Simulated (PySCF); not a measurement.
```xyz
3
charge 0 multiplicity 1, angstrom
Th   -0.8300    0.0000   -0.5572
N    -2.4044    0.0000    0.3050
I     1.7872    0.0000    0.9929
```

All numbers come from PySCF, PBE0, basis Th Stuttgart RSC 1997 with ECP60, N def2-TZVP, I def2-TZVP with ECP28 (scalar-relativistic core potentials, no spin–orbit coupling, density fitting).

This geometry of IThN is a stationary point at this level.

**Question.** What is the point group?

**Answer.** Cs.

**Question.** Is it a minimum?

**Answer.** Yes: all harmonic wavenumbers are real.

**Question.** What are the dipole moment and the gap between the highest occupied and lowest empty levels?

**Answer.** 6.95 D and 3.18 eV.

**Question.** Give the ideal-gas entropy at 298.15 K and 1 bar by parts.

**Answer.** translation 182.7, rotation 118.5, vibration 26.8, spin 0.0; total 328.0 J/(mol K).

Stability towards spin polarisation was not tested. This need not be the most stable arrangement of these atoms. Spin–orbit coupling, left out here, can matter for elements this heavy.

Run time: the PySCF run behind this (3 atoms in its input) took 3 min on 8 threads (processor not recorded).
